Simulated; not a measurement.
Reaction (formal exchange of groups at the Si–C bond): `OC(F)[SiH2]Br` + `C#COC=C` → `C#CO[SiH2]Br` + `C=CC(O)F`

Calculated with an electronic-structure code (gas phase, PBE0-D4/def2-TZVP geometries, no zero-point term in ΔE). CBS: MP2 limit from def2 TZ/QZ plus the TZ coupled-cluster correction, frozen cores. For Br outer-core shells are correlated without core-valence functions, which leaves a few kJ/mol of doubt a bond. Scalar relativity is left out up to krypton. Each species was taken in one conformer, which may not be the lowest.

```
        species  CCSD(T)/CBS(def2) energy (Eh)
`OC(F)[SiH2]Br`                    -3077.85353
      `C#COC=C`                     -229.66008
 `C#CO[SiH2]Br`                    -3015.47100
     `C=CC(O)F`                     -292.10485
```

Question: Work out ΔE.

Answer: ΔE = (-3015.47100) + (-292.10485) − (-3077.85353) − (-229.66008) = -0.06224 Eh = -39.1 kcal/mol.

Largest T1 diagnostic among the species: 0.013.

In def2-TZVPP, CCSD(T) changes the Hartree–Fock value by +2.8 kcal/mol (the triples alone add +0.7 kcal/mol) and MP2 changes it by +1.7 kcal/mol. From PBE to PBE0 (25 % exact exchange), in def2-TZVPP and without D4, ΔE moves by −2.7 kcal/mol.

Wall-clock times of runs on species here (8 to 10 atoms): PBE0-D4/def2-TZVPP single point (4 runs), 1.6 to 2.8 s each on 2 to 4 threads; PBE0-D4/def2-TZVP vibrational analysis, 2.1 min on 4 threads. They ran on Arm Neoverse V1 or Arm Neoverse V2 (where recorded). Some hosts were shared, so the times are rough. The program was a development build.
